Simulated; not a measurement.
# Molecular dynamics of C₄H₁₂ClGa

The input (input.yaml):

```yaml
crystal:
  periodic: [false, false, false]
  atoms:
    - { symbol: Ga, position_ang: [0.114852, -0.376614, -0.317695] }
    - { symbol: Cl, position_ang: [-0.284268, 1.456751, 1.653511] }
    - { symbol: C, position_ang: [1.924019, 0.120215, -0.973462] }
    - { symbol: H, position_ang: [2.197327, -0.626853, -1.751955] }
    - { symbol: H, position_ang: [1.811699, 1.085704, -1.513471] }
    - { symbol: C, position_ang: [3.00333, 0.212887, 0.110026] }
    - { symbol: H, position_ang: [3.987808, 0.511518, -0.309687] }
    - { symbol: H, position_ang: [2.736103, 0.958389, 0.886783] }
    - { symbol: H, position_ang: [3.150471, -0.7569, 0.62928] }
    - { symbol: C, position_ang: [-1.659506, -0.588647, -1.190524] }
    - { symbol: H, position_ang: [-1.834003, -1.684791, -1.269811] }
    - { symbol: H, position_ang: [-2.414209, -0.218216, -0.464805] }
    - { symbol: C, position_ang: [-1.814226, 0.09401, -2.555041] }
    - { symbol: H, position_ang: [-2.822973, -0.075523, -2.989702] }
    - { symbol: H, position_ang: [-1.673767, 1.192794, -2.488023] }
    - { symbol: H, position_ang: [-1.07828, -0.280991, -3.296766] }
    - { symbol: H, position_ang: [0.166897, -1.110178, 1.205284] }
    - { symbol: H, position_ang: [-0.045073, 0.031545, 1.676657] }
basis:
  gaussian: { orbitals: def2-SVP }
hamiltonian:
  xc: pbe
md:
  timestep: 0.5
  n_steps: 200
  ensemble: nve
  temperature: 100.0
  initial_velocities: maxwell_boltzmann
  seed: 2515
```

Launched with:

```bash
$ dft run input.yaml --threads 4 --pin off --max-ram 5120MiB --backend cpu --events-out ev --progress --plain --runs-dir out
```

It starts at the highest image of a converged band. Of that band: A structure lower than the first end lies on the path between it and the top, so the climb from that side starts below the end, which may itself be a saddle point or a shallow side well. The top lies less than 8 meV above the higher end, about what the thresholds resolve: that end is a shoulder or a very shallow well. A vibrational analysis at the climbing image gives one clearly imaginary mode, 171i cm⁻¹: a first-order saddle point.

Output, in part (one step line in 7, the closing report, with atoms numbered from 0):

```
md step     0: t =     0.00 fs  T =   100.0 K  F+E_penalty+E_count = -69211.23481060 eV  E_kin = 0.206816 eV  conserved = -69211.02799460 eV  (30 SCF iters)
md step     7: t =     3.50 fs  T =    67.9 K  F+E_penalty+E_count = -69211.16784920 eV  E_kin = 0.140500 eV  conserved = -69211.02734879 eV  (32 SCF iters)
md step    14: t =     7.00 fs  T =    55.5 K  F+E_penalty+E_count = -69211.14214686 eV  E_kin = 0.114680 eV  conserved = -69211.02746713 eV  (31 SCF iters)
md step    21: t =    10.50 fs  T =    75.3 K  F+E_penalty+E_count = -69211.18363968 eV  E_kin = 0.155811 eV  conserved = -69211.02782863 eV  (31 SCF iters)
md step    28: t =    14.00 fs  T =    70.7 K  F+E_penalty+E_count = -69211.17366104 eV  E_kin = 0.146316 eV  conserved = -69211.02734530 eV  (30 SCF iters)
md step    35: t =    17.50 fs  T =    70.1 K  F+E_penalty+E_count = -69211.17262400 eV  E_kin = 0.144884 eV  conserved = -69211.02773956 eV  (31 SCF iters)
md step    42: t =    21.00 fs  T =    61.0 K  F+E_penalty+E_count = -69211.15373052 eV  E_kin = 0.126147 eV  conserved = -69211.02758346 eV  (31 SCF iters)
md step    49: t =    24.50 fs  T =    57.7 K  F+E_penalty+E_count = -69211.14676248 eV  E_kin = 0.119388 eV  conserved = -69211.02737473 eV  (31 SCF iters)
md step    56: t =    28.00 fs  T =    64.0 K  F+E_penalty+E_count = -69211.16013649 eV  E_kin = 0.132308 eV  conserved = -69211.02782843 eV  (31 SCF iters)
md step    63: t =    31.50 fs  T =    52.6 K  F+E_penalty+E_count = -69211.13609034 eV  E_kin = 0.108701 eV  conserved = -69211.02738964 eV  (31 SCF iters)
md step    70: t =    35.00 fs  T =    61.7 K  F+E_penalty+E_count = -69211.15512059 eV  E_kin = 0.127574 eV  conserved = -69211.02754672 eV  (31 SCF iters)
md step    77: t =    38.50 fs  T =    64.5 K  F+E_penalty+E_count = -69211.16119217 eV  E_kin = 0.133404 eV  conserved = -69211.02778819 eV  (31 SCF iters)
md step    84: t =    42.00 fs  T =    48.2 K  F+E_penalty+E_count = -69211.12698507 eV  E_kin = 0.099694 eV  conserved = -69211.02729061 eV  (32 SCF iters)
md step    91: t =    45.50 fs  T =    58.9 K  F+E_penalty+E_count = -69211.14949187 eV  E_kin = 0.121799 eV  conserved = -69211.02769243 eV  (31 SCF iters)
md step    98: t =    49.00 fs  T =    56.1 K  F+E_penalty+E_count = -69211.14366755 eV  E_kin = 0.116041 eV  conserved = -69211.02762695 eV  (31 SCF iters)
md step   105: t =    52.50 fs  T =    52.1 K  F+E_penalty+E_count = -69211.13498035 eV  E_kin = 0.107651 eV  conserved = -69211.02732889 eV  (32 SCF iters)
md step   112: t =    56.00 fs  T =    72.4 K  F+E_penalty+E_count = -69211.17748936 eV  E_kin = 0.149678 eV  conserved = -69211.02781115 eV  (31 SCF iters)
md step   119: t =    59.50 fs  T =    62.0 K  F+E_penalty+E_count = -69211.15567028 eV  E_kin = 0.128135 eV  conserved = -69211.02753487 eV  (32 SCF iters)
md step   126: t =    63.00 fs  T =    46.2 K  F+E_penalty+E_count = -69211.12301866 eV  E_kin = 0.095605 eV  conserved = -69211.02741330 eV  (31 SCF iters)
md step   133: t =    66.50 fs  T =    60.5 K  F+E_penalty+E_count = -69211.15276040 eV  E_kin = 0.125034 eV  conserved = -69211.02772637 eV  (31 SCF iters)
md step   140: t =    70.00 fs  T =    70.7 K  F+E_penalty+E_count = -69211.17375020 eV  E_kin = 0.146267 eV  conserved = -69211.02748298 eV  (32 SCF iters)
md step   147: t =    73.50 fs  T =    72.4 K  F+E_penalty+E_count = -69211.17740990 eV  E_kin = 0.149720 eV  conserved = -69211.02768977 eV  (30 SCF iters)
md step   154: t =    77.00 fs  T =    52.8 K  F+E_penalty+E_count = -69211.13669986 eV  E_kin = 0.109140 eV  conserved = -69211.02756026 eV  (31 SCF iters)
md step   161: t =    80.50 fs  T =    50.4 K  F+E_penalty+E_count = -69211.13164795 eV  E_kin = 0.104240 eV  conserved = -69211.02740753 eV  (31 SCF iters)
md step   168: t =    84.00 fs  T =    69.2 K  F+E_penalty+E_count = -69211.17075708 eV  E_kin = 0.143014 eV  conserved = -69211.02774340 eV  (31 SCF iters)
md step   175: t =    87.50 fs  T =    61.8 K  F+E_penalty+E_count = -69211.15526881 eV  E_kin = 0.127718 eV  conserved = -69211.02755110 eV  (31 SCF iters)
md step   182: t =    91.00 fs  T =    51.4 K  F+E_penalty+E_count = -69211.13376413 eV  E_kin = 0.106298 eV  conserved = -69211.02746658 eV  (31 SCF iters)
md step   189: t =    94.50 fs  T =    57.2 K  F+E_penalty+E_count = -69211.14590246 eV  E_kin = 0.118215 eV  conserved = -69211.02768705 eV  (31 SCF iters)
md step   196: t =    98.00 fs  T =    51.6 K  F+E_penalty+E_count = -69211.13424421 eV  E_kin = 0.106763 eV  conserved = -69211.02748094 eV  (31 SCF iters)
md step   200: t =   100.00 fs  T =    53.4 K  F+E_penalty+E_count = -69211.13806397 eV  E_kin = 0.110418 eV  conserved = -69211.02764556 eV  (30 SCF iters)
Total energy: -69211.13810696 eV, -2543.4624124363 hartree
Atom 0 at     0.114415    -0.465056    -0.333156 Å, force     0.055662     0.163343    -0.174920 eV/Å
Atom 1 at    -0.304625     1.573512     1.896173 Å, force     0.054486    -0.322542    -0.016370 eV/Å
Atom 2 at     1.834239     0.296677    -0.993533 Å, force     0.035769    -0.197413    -0.226242 eV/Å
Atom 3 at     2.067416    -0.163552    -1.979379 Å, force    -0.113074    -0.091995    -0.031547 eV/Å
Atom 4 at     1.592258     1.352952    -1.244111 Å, force     0.080960     0.072921     0.096015 eV/Å
Atom 5 at     3.035459     0.170655    -0.060381 Å, force     0.561933     0.307841    -0.058442 eV/Å
Atom 6 at     3.990833     0.566666    -0.511918 Å, force    -0.460437    -0.056810     0.123316 eV/Å
Atom 7 at     2.868071     0.745761     0.875978 Å, force     0.057677    -0.161374     0.037720 eV/Å
Atom 8 at     3.262618    -0.885491     0.202542 Å, force    -0.144770     0.061975     0.096511 eV/Å
Atom 9 at    -1.644008    -0.351968    -1.275182 Å, force    -0.108783    -0.039152     0.074822 eV/Å
Atom 10 at    -2.218687    -1.223196    -0.919012 Å, force    -0.212343    -0.305657    -0.099550 eV/Å
Atom 11 at    -2.110438     0.492021    -0.723153 Å, force    -0.096534     0.200436    -0.091575 eV/Å
Atom 12 at    -1.719535    -0.157495    -2.801597 Å, force     0.666435     0.256058     0.376161 eV/Å
Atom 13 at    -2.727299    -0.008563    -3.214430 Å, force    -0.482823     0.166489     0.185049 eV/Å
Atom 14 at    -1.111609     0.731934    -3.095490 Å, force    -0.116126    -0.223106    -0.118334 eV/Å
Atom 15 at    -1.334216    -1.032262    -3.350618 Å, force     0.297922    -0.162542    -0.061293 eV/Å
Atom 16 at     0.132960    -1.197964     1.137398 Å, force    -0.040694     0.085608    -0.116659 eV/Å
Atom 17 at    -0.109777     0.236623     1.887593 Å, force    -0.035262     0.245920     0.005337 eV/Å
Dipole moment:     0.006281    -0.163727    -0.187509 e Å
```

The run went to its last step. The conserved energy stayed within 0.044 meV per atom of its start (net change 0.019 meV per atom), so the integration is sound. A run of 0.1 ps of so small a system gives no equilibrium averages. The orbitals stay closed-shell, which can raise the energy where a bond breaks towards radicals; this wasn't checked here.

The step under study would form Ga1–H17, Cl2–H18 and break Ga1–Cl2, H17–H18. These pairs go: Ga1–H17 1.69 → 1.64 Å, Cl2–H18 1.45 → 1.35 Å, Ga1–Cl2 2.72 → 3.05 Å, H17–H18 1.25 → 1.64 Å. In the last frame they stand as after the step (other bonds may differ from the relaxed reactants and products). It ends as C4H11Ga + ClH. Pairs count as bonded within 1.25 times the sum of covalent radii (0.12 Å more for H–H).

Last frame:

```xyz
18
Properties=species:S:1:pos:R:3
Ga 0.114 -0.465 -0.333
Cl -0.305 1.573 1.896
C 1.834 0.297 -0.994
H 2.067 -0.164 -1.979
H 1.592 1.353 -1.244
C 3.035 0.171 -0.060
H 3.991 0.567 -0.512
H 2.868 0.746 0.876
H 3.263 -0.885 0.203
C -1.644 -0.352 -1.275
H -2.219 -1.223 -0.919
H -2.110 0.492 -0.723
C -1.720 -0.158 -2.802
H -2.727 -0.009 -3.214
H -1.112 0.732 -3.095
H -1.334 -1.032 -3.351
H 0.133 -1.198 1.137
H -0.110 0.237 1.888
```

Run time: 3 min on 4 threads of AMD EPYC 9R45 96-Core Processor (Zen 5), on a shared host, peak memory 0.27 GiB.
